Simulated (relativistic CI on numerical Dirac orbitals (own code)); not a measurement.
## Energy levels of At⁶²⁺

Computed by Dirac-Coulomb-Breit CI, separate exchange-only KLI orbitals for each configuration, model QED, unscaled Slater integrals (own radial code, finite nucleus).

Configurations in the expansion (outside the closed core [Ne]): 3s2 3p6 3d5, 3s2 3p5 3d6, 3s2 3p4 3d7, 3s 3p6 3d6, 3p6 3d7, 3s 3p5 3d7, 3s2 3p6 3d4 4s, 3s2 3p6 3d4 4p, 3s2 3p4 3d6 4s, 3s2 3p6 3d4 4d, 3s2 3p4 3d6 4p, 3s2 3p5 3d5 4s, 3s2 3p6 3d4 4f, 3s 3p5 3d6 4s, 3s2 3p5 3d5 4p, 3s 3p5 3d6 4p, 3s2 3p6 3d3 4s2, 3s 3p6 3d5 4s, 3s2 3p6 3d3 4s 4p, 3p6 3d6 4p. Levels of other configurations are missing.

The lowest level is 3s2 3p6 3d5 2D_5/2, with 27 % of that term; Hund's rules for 3s2 3p6 3d5 give 6S with J = 5/2, of which the calculation keeps J, while another term leads.

```
No.  Configuration  Term     J   E (eV)    %  Landé g
  1    3s2 3p6 3d5    2D   5/2    0.000   27    1.234
  2    3s2 3p6 3d5    6S   5/2  122.231   31    1.315
  3    3s2 3p6 3d5    4G   7/2  135.661   30    1.157
  4    3s2 3p6 3d5    2H  11/2  136.752   47    1.086
  5    3s2 3p6 3d5    4D   3/2  138.354   37    1.116
  6    3s2 3p6 3d5    2G   9/2  144.310   36    1.122
  7    3s2 3p6 3d5    2D   5/2  149.376   39    1.118
  8    3s2 3p6 3d5    2F   7/2  154.483   39    1.058
  9    3s2 3p6 3d5    2S   1/2  155.407   35    1.732
 10    3s2 3p6 3d5    2D   3/2  177.290   66    0.803
 11    3s2 3p6 3d5    6S   5/2  256.221   39    1.324
 12    3s2 3p6 3d5    4G  11/2  267.187   51    1.086
 13    3s2 3p6 3d5    4D   7/2  267.238   52    1.203
 14    3s2 3p6 3d5    4G   9/2  269.733   65    1.135
 15    3s2 3p6 3d5    2I  13/2  272.889  100    1.061
 16    3s2 3p6 3d5    4D   1/2  276.810   79    0.408
 17    3s2 3p6 3d5    4P   3/2  277.672   54    1.151
 18    3s2 3p6 3d5    2F   5/2  278.907   42    1.019
 19    3s2 3p6 3d5    2H   9/2  284.869   53    1.091
 20    3s2 3p6 3d5    2G   7/2  288.051   61    0.974
 21    3s2 3p6 3d5    2D   3/2  290.842   82    0.856
 22    3s2 3p6 3d5    4F   5/2  291.068   66    1.044
 23    3s2 3p6 3d5    2G   7/2  298.735   49    1.021
 24    3s2 3p6 3d5    4P   1/2  298.971   49    1.733
 25    3s2 3p6 3d5    2G   9/2  309.762   81    1.099
 26    3s2 3p6 3d5    2P   3/2  328.674   74    1.171
 27    3s2 3p6 3d5    2D   5/2  334.043   82    1.168
 28    3s2 3p6 3d5    4P   5/2  402.979   33    1.249
 29    3s2 3p6 3d5    2F   7/2  414.346   28    1.169
 30    3s2 3p6 3d5    2H  11/2  415.622   53    1.066
 31    3s2 3p6 3d5    4D   3/2  418.090   32    1.008
 32    3s2 3p6 3d5    2G   9/2  424.506   49    1.109
 33    3s2 3p6 3d5    2D   5/2  430.221   56    1.103
 34    3s2 3p6 3d5    2G   7/2  434.688   48    1.019
 35    3s2 3p6 3d5    2P   1/2  442.455   41    1.400
 36    3s2 3p6 3d5    2D   3/2  462.641   73    0.846
 37    3p5 3d6(3F)   4G°  11/2  504.520   43    1.258
 38    3p5 3d6(1D)   2D°   5/2  514.307   32    1.244
 39    3p5 3d6(3F)   4F°   9/2  516.436   40    1.241
 40    3p5 3d6(3P)   4D°   7/2  521.375   40    1.274
 41    3p5 3d6(1D)   2P°   1/2  528.582   42    1.125
 42    3p5 3d6(3F)   4D°   7/2  547.098   30    1.194
 43    3p5 3d6(1S)   2P°   3/2  554.026   38    1.321
 44    3s2 3p6 3d5    2D   5/2  559.560   35    1.154
 45    3p5 3d6(3F)   2D°   5/2  571.292   27    1.205
```

Energies count from the lowest computed level; ° marks odd parity. Percentages are summed over parent terms; the parents shown are those of the largest component, closed shells are left out there.

The mean weight of the leading LS term, summed over parents, in these 45 levels is 49 %, and that of the leading jj configuration (from the same eigenvectors) 98 %, so jj coupling describes them better and the LS labels are nominal.

At this charge energies of transitions that change n are usually good to better than 1 %, and those within a shell (Δn = 0) to a few per cent.

LS names give the leading component of a level, which can be under half, so a name can repeat, a term be missing and a line seem to break the LS rules.

The calculation behind this took 22 s of wall time on one thread (processor not recorded).
